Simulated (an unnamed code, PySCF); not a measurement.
Pulling on the B1–Cl2 bond in BCl (multiplicity 1 held). Energies count from the point at 1.722 Å.


R- and RO- levels are restricted; in cc, def2 and unpolarised 6-31G sets they are followed outwards from rest. Unrestricted levels (U-) break spin symmetry where that is lower. Active spaces are followed from rest. Levels need not reach the same state.

Correlated levels freeze the cores. Rows in 3-21G carry no dispersion term and start afresh at each structure.

Programs: the unnamed code with Gaussian orbitals; PySCF for 3-21G rows. Each number belongs to the level named beside it.

```json
[
 {"level": "R-HF/3-21G", "energy at R = 6.886 Å (kJ/mol)": "625.2"},
 {"level": "U-r2SCAN/cc-pV(T+d)Z", "energy at R = 6.886 Å (kJ/mol)": "486.4"},
 {"level": "R-MP2/cc-pV(T+d)Z", "energy at R = 6.886 Å (kJ/mol)": "632.8"},
 {"level": "U-MP2/cc-pV(T+d)Z", "energy at R = 6.886 Å (kJ/mol)": "502.3"},
 {"level": "U-CCSD(T)/cc-pV(T+d)Z", "energy at R = 6.886 Å (kJ/mol)": "496.0"},
 {"level": "R-CCSDT/cc-pV(T+d)Z", "energy at R = 6.886 Å (kJ/mol)": "501.4"},
 {"level": "CASSCF(10,8)/cc-pV(T+d)Z", "energy at R = 6.886 Å (kJ/mol)": "…"},
 {"level": "FIC-MRCISD on CASSCF(10,8)/cc-pV(T+d)Z", "energy at R = 6.886 Å (kJ/mol)": "493.3"},
 {"level": "FIC-MRCISD+Q on CASSCF(10,8)/cc-pV(T+d)Z", "energy at R = 6.886 Å (kJ/mol)": "494.1"}
]
```

At this distance the restricted levels end too high, R-HF and R-MP2 by far and R-CCSDT by a little: the excess is a failure of methods built on one closed-shell determinant, not part of the bond's true energy.

Fill in the missing entries.


- CASSCF(10,8)/cc-pV(T+d)Z, energy at R = 6.886 Å (kJ/mol): 462.3

Doubts at one or more of the structures used: a restricted determinant that unrestricted orbitals would lower (R-HF/3-21G, R-MP2/cc-pV(T+d)Z, R-CCSDT/cc-pV(T+d)Z); a spin-contaminated determinant (U-r2SCAN/cc-pV(T+d)Z, U-MP2/cc-pV(T+d)Z, U-CCSD(T)/cc-pV(T+d)Z); T1 above 0.05 (U-CCSD(T)/cc-pV(T+d)Z, R-CCSDT/cc-pV(T+d)Z); other coupled-cluster roots lie near (R-CCSDT/cc-pV(T+d)Z).
